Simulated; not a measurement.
Problem. The table gives one normalised radial function P(r) = r R(r) (large component) of Md100+ in 1s1 (r in bohr). Calculated with a radial shooting solver on a logarithmic mesh with Libxc functionals: Dirac Kohn-Sham, PBE, spin-unpolarised, spherical densities, finite nucleus; Fermi nuclear charge, rms radius 5.89 fm (estimated from 0.836 A^(1/3) + 0.57 fm).

r,P
0.000784,0.2889
0.000863,0.3130
0.0009424,0.3368
0.001037,0.3651
0.001133,0.3933
0.001247,0.4268
0.001362,0.4602
0.001499,0.5000
0.001637,0.5399
0.001802,0.5874
0.001967,0.6351
0.002165,0.6922
0.002365,0.7494
0.002603,0.8180
0.002842,0.8869
0.003129,0.9692
0.003417,1.0520
0.003761,1.1509
0.004107,1.2500
0.004521,1.3681
0.004936,1.4861
0.005434,1.6261
0.005934,1.7652
0.006531,1.9291
0.007132,2.0907
0.007851,2.2791
0.008573,2.4627
0.009437,2.6740
0.01031,2.8766
0.01134,3.1052
0.01239,3.3194
0.01363,3.5546
0.01489,3.7676
0.01639,3.9918
0.0179,4.1841
0.0197,4.3726
0.02151,4.5186
0.02368,4.6406
0.02586,4.7106
0.02846,4.7336
0.03108,4.6996
0.03421,4.5971
0.03736,4.4410
0.04113,4.2031
0.04491,3.9268
0.04943,3.5699
0.05398,3.2024
0.05942,2.7726
0.06489,2.3676
0.07142,1.9322
0.07799,1.5546
0.08585,1.1813
0.09375,0.8845
0.1032,0.6166
0.1127,0.4233
0.124,0.2660
0.1355,0.1645
0.1491,0.0912
0.1628,0.0498

Which n and l does it have? It may be an empty orbital.

Solution. n = 2, l = 1: the number of nodes gives n - l - 1 = 0, the rise at small r points to l (for j = l - 1/2 the large component starts outside the nucleus as r^gamma with gamma = sqrt(l^2 - (Z/c)^2) = 0.68 and the r^(l+1) term takes over further out; the orbital of l - 1 with the same j starts with the same power, but with a larger coefficient, and does not steepen), and the extent must fit the shell. The curve is that of 2p1/2; the two j differ most near the nucleus, where j = l - 1/2 has the larger amplitude, and in heavy atoms j = l - 1/2 is also the more compact. 2p1/2 (empty): eigenvalue -42571 eV, 0 radial nodes, <r> = 0.0363 bohr, 90 % of the charge inside 0.0622 bohr.

Time and hardware: the run behind this needed 0.02 s on one thread (processor not recorded).
